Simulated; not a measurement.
Several starts with the same atoms were relaxed. Hf2O4. Multiplicity 1 throughout.

Method: PBE0-D3(BJ)/def2-TZVP with def2 ECPs, restricted.

|  | start | first stationary point | final structure | point group | ΔE (kcal/mol) |
|---|---|---|---|---|---|
| A | ladder, atoms in the order O-Hf-Hf-O-O-O | minimum | three-dimensional, 7 bonds (1 Hf with 2 neighbours, 1 Hf with 4 neighbours, 4 O with 2 neighbours) | C2v | 76.1 |
| B | zigzag chain, atoms in the order O-O-Hf-O-O-Hf | saddle of order 2 (Cs; mode on O; against the end: Hf–O 1.87/1.88/1.95/1.96/2.05/2.06 against 1.90/1.95/2.01 Å; sorted bond angles differing by up to 43°) | three-dimensional, 7 bonds (1 Hf with 2 neighbours, 1 Hf with 4 neighbours, 4 O with 2 neighbours) | C2v | 76.1 |
| C | pentagonal pyramid, atoms in the order O-Hf-O-O-O-Hf | minimum | three-dimensional, 7 bonds (1 Hf with 2 neighbours, 1 Hf with 4 neighbours, 4 O with 2 neighbours) | C2v | 76.1 |
| D | octahedron, atoms in the order O-Hf-O-Hf-O-O | saddle of order 3 (D4h; mode on O) | three-dimensional, 6 bonds (2 Hf with 3 neighbours, 2 O with 1 neighbour, 2 O with 2 neighbours) | C2v | 0.0 |
| E | planar ring, atoms in the order O-O-Hf-O-O-Hf | no bound minimum reached | two separate HfO2 molecules, drifted far apart | C2h | 140.9 |

A symmetric start tends to keep its symmetry and may stop on a saddle point; such points were followed down their imaginary modes. ΔE is the electronic energy of the final structure above the lowest one found. Bonds are judged by distance (1.2 times the sum of covalent radii, 1.32 for bridging hydrogen, 1.5 where pieces are held stiffly; atoms across a flat four-ring of two O, N, S or halogen bridges, and doubly bridged s-block atoms, are not joined). An optimiser finds the nearest stationary point, so a lower structure may exist.
Spin–orbit coupling is left out, which matters for heavy atoms. The multiplicity was held at 1; other spin states were not compared, and one may lie lower.
A: The run left the plane of its flat start without a push: numerical noise or an electronic solution of lower symmetry broke it.
E: Distances between the pieces and their soft modes are only loosely converged.
